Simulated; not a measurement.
`[CH3][SnH2][CH2][SiH3]` + `C#COC=N` → `[CH3][SnH2][O]C=N` + `C#CC[SiH3]`  (formal exchange of groups at the Sn–C bond)

Gas-phase electronic energies from the program, PBE0-D4/def2-TZVP geometries. CBS: MP2 limit from def2 TZ/QZ plus the TZ coupled-cluster correction, frozen cores. DFT in def2-TZVPP. Elements past krypton have def2 core potentials. For Sn outer-core shells are correlated without core-valence functions, which leaves a few kJ/mol of doubt a bond. Each species was taken in one conformer, which may not be the lowest.

`[CH3][SnH2][CH2][SiH3]`:

Cartesian coordinates in Å:
```
C -0.878 -1.159 1.664
Sn -1.322 -0.386 -0.281
C 0.515 0.060 -1.312
Si 1.581 1.314 -0.442
H -0.261 -2.054 1.575
H -0.335 -0.414 2.245
H -1.798 -1.416 2.188
H -2.251 1.047 -0.155
H -2.201 -1.542 -1.191
H 1.060 -0.881 -1.430
H 0.255 0.415 -2.313
H 2.842 1.597 -1.184
H 1.950 0.825 0.915
H 0.842 2.596 -0.280
```

`C#COC=N`:

```xyz
8

C    -0.653    1.458    1.149
C    -0.524    0.890    0.103
O    -0.389    0.278   -1.034
C     0.344   -0.912   -1.022
N     0.886   -1.460   -0.047
H    -0.783    1.985    2.063
H     0.368   -1.299   -2.035
H     0.751   -0.941    0.823
```

`[CH3][SnH2][O]C=N`:

```xyz
12

C     0.832   -0.303    1.636
Sn   -0.508    0.959    0.573
O     0.067    0.882   -1.352
C    -0.028   -0.228   -2.073
N    -0.553   -1.347   -1.805
H     1.847    0.081    1.534
H     0.787   -1.310    1.222
H     0.564   -0.335    2.692
H    -0.321    2.622    0.871
H    -2.138    0.456    0.640
H     0.440   -0.101   -3.054
H    -0.988   -1.375   -0.882
```

`C#CC[SiH3]`:

Cartesian coordinates in Å:
```
C 1.758 -1.390 0.780
C 0.820 -0.639 0.792
C -0.308 0.262 0.741
Si -0.804 0.621 -1.050
H 2.589 -2.055 0.784
H -1.169 -0.166 1.265
H -0.070 1.209 1.237
H -1.182 -0.644 -1.727
H 0.333 1.252 -1.766
H -1.966 1.550 -1.056
```

(1) Is it downhill or uphill in electronic energy at CCSD(T)/CBS, and by how much? (Best estimate.)

(2) What do these levels give: PBE-D4, r2SCAN-D4, PBE0-D4, ωB97M-V, B2PLYP, PBE0, MP2/def2-TZVPP, SCS-MP2/def2-TZVPP, CCSD(T)/def2-TZVPP, MP2/def2-QZVPP, HF/CBS(def2), CCSD/CBS(def2)? (Estimate.)

Largest T1 diagnostic among the species: 0.015.

## Answers

(1) The calculation gave: Downhill: ΔE = -29.3 kcal/mol.

(2) The calculation gave: PBE-D4 -26.8, r2SCAN-D4 -28.8, PBE0-D4 -27.2, ωB97M-V -28.3, B2PLYP -29.5, PBE0 -27.4, MP2/def2-TZVPP -28.7, SCS-MP2/def2-TZVPP -29.3, CCSD(T)/def2-TZVPP -28.1, MP2/def2-QZVPP -29.5, HF/CBS(def2) -32.2, CCSD/CBS(def2) -29.7 kcal/mol.

In def2-TZVPP, CCSD(T) changes the Hartree–Fock value by +3.6 kcal/mol (the triples alone add +0.4 kcal/mol) and MP2 changes it by +3.0 kcal/mol.

Wall-clock times of runs on species here (8 to 14 atoms): PBE-D4/def2-TZVPP single point (4 runs), 1.8 to 4.7 s each on 2 to 4 threads, plus one NVIDIA H100 GPU for one of the runs; r2SCAN-D4/def2-TZVPP single point (4 runs), 2.1 to 8 s each on 2 to 4 threads, plus one NVIDIA H100 GPU for one of the runs; B97M-V/def2-TZVPP single point (2 runs), 6.5 to 9 s each on 2 threads; MP2/def2-QZVPP single point (4 runs), 3.8 s to 2.5 min each on 2 to 4 threads, plus one NVIDIA H100 GPU for one of the runs; PBE0-D4/def2-TZVP relaxation (4 runs), 7.5 to 72 s each on 2 to 4 threads, plus one NVIDIA H100 GPU for one of the runs; PBE0-D4/def2-TZVP vibrational analysis (2 runs), 1.8 to 1.9 min each on 2 threads. They ran on various AMD EPYC and Arm Neoverse processors. The hosts and some GPUs were shared, so the times are rough. The program was a development build.
